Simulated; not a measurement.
trans-Ni(CN)2(CNMe)2 (C6H6N4Ni). The state is a triplet with charge 0. Geometry PBE-D4/def2-SVP.

```xyz
17

Ni   -0.069   -0.031    0.193
C     1.617   -0.596   -0.494
N     2.678   -0.976   -0.846
C     0.576    1.536    1.024
N     1.072    2.566    1.310
C     1.688    3.806    1.575
H     1.500    4.113    2.624
H     1.282    4.581    0.894
H     2.783    3.724    1.414
C    -0.999    0.862   -1.211
N    -1.635    1.429   -2.029
C    -0.937   -1.693   -0.018
N    -1.403   -2.710   -0.391
C    -1.932   -3.911   -0.906
H    -1.754   -3.961   -2.000
H    -3.023   -3.959   -0.718
H    -1.443   -4.781   -0.423
```

At HF/STO-3G the charge 0 triplet is spin-contaminated (final ⟨S²⟩ up to 3.30, 2.00 for a pure state). The name describes the singlet; other states may take another shape. The order of the spin states hangs on the level: the singlet lies 1.26 eV below the triplet at PBE0-D4/def2-TZVP, but 4.50 eV above it at HF/STO-3G.

Estimate the α-spin orbital energies around the gap (eV) with HF/STO-3G, HF/def2-TZVP, PBE-D4/def2-TZVP, r2SCAN-D4/def2-TZVP, PBE0-D4/def2-TZVP.


| orbital | HF/STO-3G | HF/def2-TZVP | PBE-D4/def2-TZVP | r2SCAN-D4/def2-TZVP | PBE0-D4/def2-TZVP |
| --- | --- | --- | --- | --- | --- |
| HOMO−13 | -13.81 | -18.32 | -9.54 | -9.94 | -11.33 |
| HOMO−12 | -13.56 | -16.52 | -9.39 | -9.79 | -11.08 |
| HOMO−11 | -13.28 | -15.36 | -9.35 | -9.77 | -11.06 |
| HOMO−10 | -13.19 | -14.78 | -8.26 | -8.76 | -10.89 |
| HOMO−9 | -12.82 | -14.21 | -8.06 | -8.61 | -10.29 |
| HOMO−8 | -12.52 | -14.19 | -8.05 | -8.54 | -10.10 |
| HOMO−7 | -12.12 | -14.16 | -7.84 | -8.31 | -10.07 |
| HOMO−6 | -10.70 | -14.06 | -7.73 | -8.15 | -9.48 |
| HOMO−5 | -10.25 | -11.90 | -7.27 | -7.44 | -8.39 |
| HOMO−4 | -10.05 | -11.82 | -6.85 | -7.19 | -8.32 |
| HOMO−3 | -9.88 | -10.81 | -6.83 | -7.08 | -8.09 |
| HOMO−2 | -9.85 | -10.77 | -6.63 | -6.93 | -8.00 |
| HOMO−1 | -8.94 | -10.77 | -5.94 | -6.32 | -7.48 |
| HOMO | -3.73 | -10.60 | -5.53 | -5.97 | -7.21 |
| LUMO | 6.02 | 1.72 | -1.79 | -1.72 | -0.99 |
| LUMO+1 | 6.42 | 2.79 | -1.67 | -1.59 | -0.83 |
| LUMO+2 | 7.00 | 2.86 | -1.60 | -1.50 | -0.82 |
| LUMO+3 | 8.08 | 2.98 | -1.54 | -1.49 | -0.76 |
| LUMO+4 | 10.42 | 3.05 | -0.26 | 0.24 | 0.45 |
| LUMO+5 | 11.14 | 3.06 | -0.14 | 0.59 | 0.61 |
| β HOMO | -8.29 | -10.77 | -6.31 | -6.64 | -7.84 |
| β LUMO | 6.15 | 0.98 | -4.85 | -4.52 | -3.26 |

Time and hardware: 5 timed runs behind this (inputs of 17 atoms) needed 12 to 26 s of wall time each (median 12 s), on 2 threads of AMD EPYC 7R13, plus one NVIDIA H100 GPU for 4 of the runs. Among them: PBE-D4/def2-TZVP single point, 12 s on one NVIDIA H100 GPU, with 2 threads; r2SCAN-D4/def2-TZVP single point, 12 s on one NVIDIA H100 GPU, with 2 threads; PBE0-D4/def2-TZVP single point, 26 s on one NVIDIA H100 GPU, with 2 threads. Launch command of the longest: `dft run in.yaml --threads 2 --pin off --events-out ev --progress --plain --max-ram 22528MiB --backend cuda --devices 0, --max-vram 18GiB`. This isn't a like-for-like benchmark. The hosts and some GPUs were shared, so the times are rough. The program was a development build.
